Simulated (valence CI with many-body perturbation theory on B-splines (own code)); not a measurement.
Fm68+: calculated level list

Computed by valence CI with perturbative core correlation (CI+MBPT): four valence electrons over a frozen Dirac-Fock core [Ar] 3d10, a basis of 9 s, 9 p, 8 d, 6 f, 3 g, 1 h functions for each j, with the one-electron correlation potential Σ1, the two-electron term Σ2, the three-electron term Σ3, Breit, model QED; selected CI, second order for the rest, scaled by the run's own slope (own B-spline code, finite nucleus).

No measured spectrum was set against this ion. As an estimate, large intervals hold to a few tenths of a per cent, small ones and those within an open d or f shell to about a per cent.

Levels 1 to 35 of 35, with energies above the lowest level, (4s^2 4p1/2^2) J=0. "Leading %" is the weight of the configuration and term that name the level; weights of strongly mixed levels are sums over their largest components and can fall short, so below about 35 % the name and the second component can differ from the true leading terms, or belong to a minority configuration. In the jj column 3d3/2^4 stands for four electrons in 3d with j = 3/2.

```csv
No.,Configuration,Term,J,E (eV),Leading %,Leading jj,Second component,g
1,4s2 4p2,3P,0,0.0,68,4s^2 4p1/2^2 (100 %),32 % 4s2 4p2 1S,
2,4s2 4p2,3P,1,488.0,100,4s^2 4p1/2 4p3/2 (100 %),,1.491
3,4s2 4p2,1D,2,494.3,66,4s^2 4p1/2 4p3/2 (100 %),34 % 4s2 4p2 3P,1.159
4,4s 4p3,3P°,2,660.5,48,4s 4p1/2^2 4p3/2 (99 %),25 % 4s 4p3 5S°,1.508
5,4s 4p3,3D°,1,682.1,30,4s 4p1/2^2 4p3/2 (94 %),29 % 4s 4p3 1P°,1.113
6,4s2 4p 4d,3F°,2,736.0,75,4s^2 4p1/2 4d3/2 (100 %),20 % 4s2 4p 4d 1D°,0.753
7,4s2 4p 4d,3D°,1,766.0,48,4s^2 4p1/2 4d3/2 (94 %),30 % 4s2 4p 4d 1P°,0.842
8,4s2 4p 4d,3P°,2,848.4,47,4s^2 4p1/2 4d5/2 (99 %),34 % 4s2 4p 4d 3D°,1.282
9,4s2 4p 4d,3F°,3,850.3,48,4s^2 4p1/2 4d5/2 (99 %),29 % 4s2 4p 4d 1F°,1.103
10,4s 4p2 4d,3D,1,910.4,47,4s 4p1/2^2 4d3/2 (100 %),35 % 4s 4p2 4d 5F,0.465
11,4s 4p2 4d,3D,2,916.7,30,4s 4p1/2^2 4d3/2 (99 %),16 % 4s 4p2 4d 5F,1.112
12,4s2 4p2,3P,2,987.3,65,4s^2 4p3/2^2 (99 %),34 % 4s2 4p2 1D,1.318
13,4s2 4p2,1S,0,1001.4,67,4s^2 4p3/2^2 (99 %),32 % 4s2 4p2 3P,
14,4s 4p2 4d,3D,3,1018.7,37,4s 4p1/2^2 4d5/2 (98 %),17 % 4s 4p2 4d 5D,1.333
15,4s 4p2 4d,3F,2,1031.2,26,4s 4p1/2^2 4d5/2 (98 %),22 % 4s 4p2 4d 1D,1.037
16,4s2 4p 4f,3G,3,1112.7,73,4s^2 4p1/2 4f5/2 (99 %),19 % 4s2 4p 4f 1F,0.815
17,4s2 4p 4f,3F,2,1122.9,46,4s^2 4p1/2 4f5/2 (99 %),32 % 4s2 4p 4f 1D,0.877
18,4s 4p3,3D°,2,1140.6,49,4s 4p1/2 4p3/2^2 (98 %),48 % 4s 4p3 5S°,1.551
19,4s2 4p 4f,3D,3,1149.3,53,4s^2 4p1/2 4f7/2 (98 %),30 % 4s2 4p 4f 3F,1.194
20,4s2 4p 4f,3G,4,1149.8,42,4s^2 4p1/2 4f7/2 (99 %),32 % 4s2 4p 4f 1G,1.075
21,4s 4p3,3D°,3,1154.9,98,4s 4p1/2 4p3/2^2 (98 %),,1.319
22,4s 4p3,3P°,0,1163.3,95,4s 4p1/2 4p3/2^2 (95 %),5 % 4s2 4p 4d 3P°,
23,4s 4p3,3P°,1,1175.9,40,4s 4p1/2 4p3/2^2 (95 %),21 % 4s 4p3 3S°,1.301
24,4s 4p3,1D°,2,1177.2,70,4s 4p1/2 4p3/2^2 (92 %),14 % 4s 4p3 3D°,1.084
25,4s 4p3,3S°,1,1179.8,33,4s 4p1/2 4p3/2^2 (99 %),26 % 4s 4p3 3P°,1.334
26,4s2 4p 4d,3D°,2,1249.3,49,4s^2 4p3/2 4d3/2 (91 %),20 % 4s2 4p 4d 1D°,1.050
27,4s2 4p 4d,3F°,3,1251.3,49,4s^2 4p3/2 4d3/2 (98 %),37 % 4s2 4p 4d 1F°,1.073
28,4s2 4p 4d,3P°,0,1252.2,95,4s^2 4p3/2 4d3/2 (95 %),5 % 4s 4p3 3P°,
29,4s2 4p 4d,3P°,1,1252.4,54,4s^2 4p3/2 4d3/2 (95 %),37 % 4s2 4p 4d 3D°,1.090
30,4s 4p2 4f,3F°,2,1288.3,45,4s 4p1/2^2 4f5/2 (99 %),32 % 4s 4p2 4f 5G°,0.644
31,4s 4p2 4f,3F°,3,1290.6,30,4s 4p1/2^2 4f5/2 (98 %),14 % 4s 4p2 4f 3G°,1.055
32,4s 4p2 4f,3F°,4,1321.4,39,4s 4p1/2^2 4f7/2 (99 %),18 % 4s 4p2 4f 5D°,1.249
33,4s 4p2 4f,3F°,3,1327.2,25,4s 4p1/2^2 4f7/2 (98 %),24 % 4s 4p2 4f 3G°,1.011
34,4s2 4p 4d,3F°,4,1330.2,99,4s^2 4p3/2 4d5/2 (99 %),,1.240
35,4s2 4p 4d,3P°,2,1339.1,43,4s^2 4p3/2 4d5/2 (98 %),43 % 4s2 4p 4d 1D°,1.220
```

The ionisation energy to 4s2 4p 2P°_1/2 of the next ion comes out as 5420.3 eV (NIST: 5420 ± 50 eV (theoretical)). All 35 levels together are meant to be complete up to 1342.2 eV.

Cost: the calculation behind this needed 49 s of wall time on one thread of Arm Neoverse V1. The host was shared with other jobs, which can slow a run.
